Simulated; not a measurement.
The numbers below are computed, except where a source is named.
Question: Excited configurations of Lr III: one electron is placed in a higher orbital outside [Rn] 5f14. The ground configuration is [Rn] 5f14 7s1. Level of theory: scalar-relativistic Kohn-Sham, r2SCAN, spin-polarised, spherical densities, finite nucleus; open shells are filled with parallel spins first (spin-orbit coupling, left out, can overturn this in heavy ions); meta-GGA in the generalised Kohn-Sham scheme; Fermi nuclear charge, rms radius 5.95 fm (estimated from 0.836 A^(1/3) + 0.57 fm) (a radial shooting solver on a logarithmic mesh with Libxc functionals). Excitation = E - E(ground); binding = E(ion) - E, where the ion is the core of charge +3; n* = 3/sqrt(2 binding) in atomic units, and the quantum defect is n - n*.

| outer orbital | excitation (eV) | binding (eV) | n* | quantum defect | eigenvalue (eV) | <r> (bohr) |
|---|---|---|---|---|---|---|
| 6f | 13.979 | 7.658 | 3.999 | 2.001 | -6.147 | 5.924 |
| 7p | 6.665 | 14.972 | 2.860 | 4.140 | -12.835 | 3.972 |
| 7d | 12.398 | 9.239 | 3.641 | 3.359 | -7.733 | 5.845 |
| 7f | 16.601 | 5.036 | 4.931 | 2.069 | -4.209 | 10.27 |

Estimate the row for 6d.

Answer: excitation (eV) 2.887; binding (eV) 18.750; n* 2.556; quantum defect 3.444; eigenvalue (eV) -14.566; <r> (bohr) 2.456. The Delta-SCF ionisation energy is 21.637 eV (NIST Atomic Spectra Database: 21.80 eV, theoretical). Self-interaction in the functional shifts the binding energies and quantum defects, so they are the method's values and not measured ones.

Timing: 7 timed runs behind this took 0.3 to 0.43 s of wall time each (median 0.31 s), on one thread of Arm Neoverse V2. The hosts were shared with other jobs.
